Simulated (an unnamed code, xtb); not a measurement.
**Relative energy of two structures of B2H8Si2**

Structure X: `BB[SiH2][SiH3]`, a singlet. Structure Y: a singlet given by its coordinates. Both are isolated molecules in the gas phase, relaxed with PBE0-D3(BJ)/def2-SVP; the shapes shown needn't be the lowest conformers.

X (Å):

```yaml
atoms:
  - { symbol: B, position_ang: [2.1512, -0.0409, 0.2162] }
  - { symbol: B, position_ang: [1.6331, -1.4975, 0.7278] }
  - { symbol: Si, position_ang: [1.5180, 1.5820, 1.2246] }
  - { symbol: Si, position_ang: [-0.2760, 2.3839, -0.0752] }
  - { symbol: H, position_ang: [2.8363, 0.1800, -0.7568] }
  - { symbol: H, position_ang: [2.2894, -2.1518, 1.5110] }
  - { symbol: H, position_ang: [0.5515, -1.9516, 0.4201] }
  - { symbol: H, position_ang: [0.9977, 1.3091, 2.6020] }
  - { symbol: H, position_ang: [2.5533, 2.6611, 1.3107] }
  - { symbol: H, position_ang: [-0.8591, 3.6135, 0.5448] }
  - { symbol: H, position_ang: [0.1963, 2.7135, -1.4549] }
  - { symbol: H, position_ang: [-1.3413, 1.3387, -0.1702] }
```

Y (Å):

```xyz
12

B    -1.5452    0.3407   -1.1640
B    -0.3467    0.8623   -1.8929
Si   -0.7703    1.7023    0.2564
Si    0.3882   -0.9883   -1.1812
H    -0.4526    0.9510    1.5108
H     0.4204    2.5445   -0.0677
H    -1.9391    2.6050    0.4772
H    -2.4976   -0.2500   -0.7535
H     0.4885    1.4911   -2.4687
H     0.8152   -1.6509   -2.4494
H     1.5758   -0.7247   -0.3099
H    -0.5056   -1.9266   -0.4375
```

Close contacts (Å): B1–B2 1.50, B1–Si3 2.11, B1–Si4 2.35, B2–Si3 2.35, B2–Si4 2.11, B1–H8 1.19, B2–H9 1.19, Si3–H5 1.50, Si3–H6 1.49, Si3–H7 1.49, Si4–H10 1.49, Si4–H11 1.50, Si4–H12 1.49.

Q: Which of the two would you expect CCSD(T)/def2-SVP + ΔMP2/def2-TZVPP electronic energies to favour?

A: Not settled: CCSD(T)/def2-SVP + ΔMP2/def2-TZVPP gives E(Y) − E(X) = −13.0 kJ/mol, but this leans on the basis-set step: CCSD(T) alone gives +0.3 kJ/mol.

The same difference at several levels:

```
                             level              geometry  E(Y) − E(X) (kJ/mol)  departure from the last row (kJ/mol)  job, with rough time for the two
              PBE0-D3(BJ)/def2-SVP  PBE0-D3(BJ)/def2-SVP                   −11.3                                  +1.7                optimisation, 45 s
                       HF/def2-SVP  PBE0-D3(BJ)/def2-SVP                   +77.1                                 +90.1           part of the CCSD(T) run
                      MP2/def2-SVP  PBE0-D3(BJ)/def2-SVP                   −13.6                                  −0.6           part of the CCSD(T) run
                  CCSD(T)/def2-SVP  PBE0-D3(BJ)/def2-SVP                    +0.3                                 +13.3                      single point
CCSD(T)/def2-SVP + ΔMP2/def2-TZVPP  PBE0-D3(BJ)/def2-SVP                   −13.0                                                      single point, 14 s
```

HF/def2-SVP puts the two in the other order. CCSD(T)/def2-SVP finds them nearly level. The largest departure from CCSD(T)/def2-SVP + ΔMP2/def2-TZVPP is that of HF/def2-SVP, 90.1 kJ/mol. Levels run at GFN2-xTB geometries aren't shown. The last row adds to CCSD(T) the change of the MP2 difference between the two basis sets, here −13.3 kJ/mol, a large step that makes the value less sure.

With harmonic frequencies from PBE0-D3(BJ)/def2-SVP (ideal gas, rigid rotor, one conformer each, 600 K, 1 atm): on the last row, ΔE + ΔZPE = −11.0 kJ/mol. A mode under 50 cm⁻¹ makes harmonic enthalpies and free energies unreliable, so none is given.

The correlated steps freeze 12 core orbitals. Run with the unnamed code; the last row on 2 threads of Intel(R) Xeon(R) 6975P-C (Granite Rapids) on a shared host.

Timing: on 2 threads of Intel Xeon 6975P-C (Granite Rapids). The machines were shared with other jobs. The unnamed code was a development build.
